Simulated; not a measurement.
The calcium ion Ca2+, 18 electrons, occupied as [Ne] 3s2 3p5 4s1 (not the ground configuration). Method: non-relativistic Kohn-Sham, PW91, spin-polarised, spherical densities, point nucleus; open shells are filled with parallel spins first; computed with a radial shooting solver on a logarithmic mesh with Libxc functionals.

Radial electron density D(r) = 4 pi r^2 rho(r):

| r (bohr) | D(r) (e/bohr) | spin D(r) |
|---|---|---|
| 0.009307 | 3.998 | 0.00305 |
| 0.01058 | 4.909 | 0.00375 |
| 0.01212 | 6.059 | 0.00465 |
| 0.01377 | 7.326 | 0.00565 |
| 0.01578 | 8.877 | 0.00689 |
| 0.01793 | 10.52 | 0.00826 |
| 0.02038 | 12.33 | 0.00982 |
| 0.02335 | 14.39 | 0.0117 |
| 0.02654 | 16.38 | 0.0137 |
| 0.03041 | 18.46 | 0.0162 |
| 0.03456 | 20.26 | 0.0189 |
| 0.03928 | 21.77 | 0.0221 |
| 0.045 | 22.91 | 0.0264 |
| 0.05115 | 23.42 | 0.0317 |
| 0.0586 | 23.28 | 0.0395 |
| 0.0666 | 22.52 | 0.0497 |
| 0.0757 | 21.27 | 0.0639 |
| 0.08672 | 19.67 | 0.0847 |
| 0.09857 | 18.23 | 0.111 |
| 0.1129 | 17.21 | 0.145 |
| 0.1283 | 17.03 | 0.184 |
| 0.1459 | 17.77 | 0.224 |
| 0.1671 | 19.45 | 0.262 |
| 0.1899 | 21.49 | 0.285 |
| 0.2159 | 23.38 | 0.287 |
| 0.2473 | 24.47 | 0.256 |
| 0.2811 | 24.08 | 0.196 |
| 0.3221 | 21.93 | 0.111 |
| 0.366 | 18.54 | 0.0354 |
| 0.416 | 14.49 | -0.00415 |
| 0.4766 | 10.40 | 0.0306 |
| 0.5417 | 7.575 | 0.156 |
| 0.6206 | 6.077 | 0.383 |
| 0.7054 | 5.959 | 0.646 |
| 0.8017 | 6.543 | 0.889 |
| 0.9185 | 7.154 | 1.04 |
| 1.044 | 7.154 | 1.05 |
| 1.196 | 6.348 | 0.914 |
| 1.359 | 5.034 | 0.721 |
| 1.545 | 3.569 | 0.544 |
| 1.77 | 2.237 | 0.435 |
| 2.012 | 1.380 | 0.416 |
| 2.305 | 0.8722 | 0.446 |
| 2.62 | 0.6384 | 0.467 |
| 2.977 | 0.4997 | 0.441 |
| 3.411 | 0.3659 | 0.351 |
| 3.877 | 0.2397 | 0.237 |
| 4.441 | 0.1280 | 0.127 |
| 5.048 | 0.05923 | 0.0592 |
| 5.737 | 0.02277 | 0.0228 |
| 6.573 | 0.006230 | 0.00623 |
| 7.471 | 0.001318 | 0.00132 |
| 8.559 | 0.0001801 | 0.000180 |

D(r) has 3 maxima, at r = 0.0532, 0.255, 0.979 bohr, and minima at 0.123, 0.667 bohr, inside which lie 2.15, 10.35 electrons.

Run time: the calculation behind this took 0.16 s of wall time on one thread of Arm Neoverse N1. The host was shared, so the time is rough.
